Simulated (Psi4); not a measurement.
C4H5O3, doublet, at a GFN2-xTB geometry; CCSD/STO-3G (Psi4 1.11).

This input is right and runs as meant.

The Psi4 input:
```
memory 2 GB

molecule {
0 2
C 
C  1 1.467133
C  2 1.572670 1 113.682690
O  3 1.406321 2 104.048895 1 -116.390659
C  4 1.347815 3 110.936254 2 -2.425384
O  5 1.184389 4 124.297926 3 -179.624010
O  5 1.339317 6 124.643737 4 -179.771187
H  1 1.071390 2 119.670432 7 -27.204592
H  1 1.070310 8 120.181051 2 -179.597307
H  2 1.097594 7 108.147022 5 -119.754156
H  3 1.093425 4 109.291099 5 -121.929503
H  3 1.092809 11 109.849110 4 120.081289
}

set basis sto-3g
set reference uhf

energy('ccsd')
print_variables()
```

It converges to -374.41144 Eh.

Edit:
```diff
 H  2 1.097594 7 108.147022 5 -119.754156
-H  3 1.093425 4 109.291099 5 -121.929503
+H  3 1.093425 3 109.291099 5 -121.929503
 H  3 1.092809 11 109.849110 4 120.081289
```

**Question.** What happens when this is run?

**Answer.** Row 11 names one atom for both the bond and the angle. The program stops before any SCF cycle: `Fatal Error: Atom used multiple times on line`.

Edit:
```diff
-energy('ccsd')
+energy('csd')
 print_variables()
```

**Question.** What happens when this is run?

**Answer.** The method is misspelt. The program stops before any SCF cycle: `psi4.driver.p4util.exceptions.MissingMethodError: Method=csd is not available for any derivative level. Did you mean? lccd ccd ccsd cc2 cc3 bccd cisd cisdt qcisd lccsd ci2 ci3 ci4 ci5 ci6 ci7 ci8 ci9 ksdt ms0 ms1 ms2`.

Edit:
```diff
 set reference uhf
+set docc [27, 1]
```

**Question.** What does the program do after this edit?

**Answer.** docc doesn't fit the electrons and irreps. The program stops before any SCF cycle: `Fatal Error: Input DOCC array has the wrong dimensions`.

Edit:
```diff
 H  2 1.097594 7 108.147022 5 -119.754156
-H  3 1.093425 4 109.291099 5 -121.929503
+H  3 1.093425 4 1.907490 5 -121.929503
 H  3 1.092809 11 109.849110 4 120.081289
```

**Question.** What does the program do after this edit?

**Answer.** The angle in row 11 of the Z-matrix is in radians. The run ends without an error, but with the wrong result: -370.20459 Eh against -374.41144 Eh for the correct input (4.21 Eh). Signs: nuclear repulsion 323.82 Eh in place of 310.91 Eh; <S^2> 1.00 in place of 0.77.
